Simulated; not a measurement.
`C[SiH](O)Br` + `O[SiH3]` → `O[SiH](Br)O[SiH3]` + CH₄ at 600 K and 1 bar (ligand exchange at the Si–C bond).

Isolated molecules relaxed with PBE0-D4/def2-TZVP; ΔE leaves out vibrations. CCSD(T)/CBS adds triple-zeta CCSD(T) − MP2 to the extrapolated MP2 energy (def2 sets, frozen cores). This one scheme is used for every species. For Br outer-core shells are correlated without core-valence functions, which leaves a few kJ/mol of doubt a bond. Scalar relativity is left out up to krypton. One conformer a species, not always the lowest.

```json
{"species": "`C[SiH](O)Br`", "CCSD(T)/CBS energy (Eh)": "-2978.74949", "H − E (kJ/mol)": "215.9", "S (J/(mol·K))": "421.9"}
{"species": "`O[SiH3]`", "CCSD(T)/CBS energy (Eh)": "-366.69042", "H − E (kJ/mol)": "135.7", "S (J/(mol·K))": "307.9"}
{"species": "`O[SiH](Br)O[SiH3]`", "CCSD(T)/CBS energy (Eh)": "-3305.02778", "H − E (kJ/mol)": "212.6", "S (J/(mol·K))": "502.8"}
{"species": "CH₄", "CCSD(T)/CBS energy (Eh)": "-40.46206", "H − E (kJ/mol)": "140.4", "S (J/(mol·K))": "215.7"}
```

H − E and S are ideal-gas, rigid-rotor, harmonic terms from PBE0-D4/def2-TZVP, for one conformer and one mirror image of each species. 1 Eh = 2625.50 kJ/mol, R = 8.31446 J/(mol·K).

Question: By hand: ΔE, ΔH, ΔS and ΔG.

Answer: ΔE = (-3305.02778) + (-40.46206) − (-2978.74949) − (-366.69042) = -0.04993 Eh = -131.1 kJ/mol. Δ(H − E) = 212.6 + 140.4 − 215.9 − 135.7 = 1.4, so ΔH = -129.7 kJ/mol. ΔS = 502.8 + 215.7 − 421.9 − 307.9 = -11.3 J/(mol·K). ΔG = -129.7 − 600 × (-11.3)/1000 = -122.9 kJ/mol.

Question: By hand: the equilibrium constant, and the temperature at which ΔG would vanish if ΔH and ΔS stayed fixed.

Answer: log₁₀ K = −ΔG/(RT ln 10) = 10.7. ΔG = 0 at ΔH/ΔS = 11478 K, far beyond where these terms or the molecules hold.

The number of gas molecules stays the same, so ΔS is small and ΔH decides. A doubt of 5 kJ/mol in ΔE shifts log₁₀ K by 0.4 here. Other conformers and mirror images would add mixing entropy, several J/(mol·K) or more a flexible species. Modes under 60 cm⁻¹, often nearly free rotors, make the harmonic entropy too high. These are equilibria of isolated gas molecules and say nothing of rates. Largest T1 diagnostic: 0.011 (customary marks: 0.02 for closed shells, 0.045 for open ones).

Wall-clock times of runs on species here (5 to 10 atoms): PBE0-D4/def2-TZVP relaxation (4 runs), 0.85 s to 4.5 min each; PBE0-D4/def2-TZVP vibrational analysis (4 runs), 1.7 s to 3 min each. They ran on 2 to 4 threads of AMD EPYC 7B13 or AMD EPYC 9R45 (where recorded). Some hosts were shared, and the program was a development build.
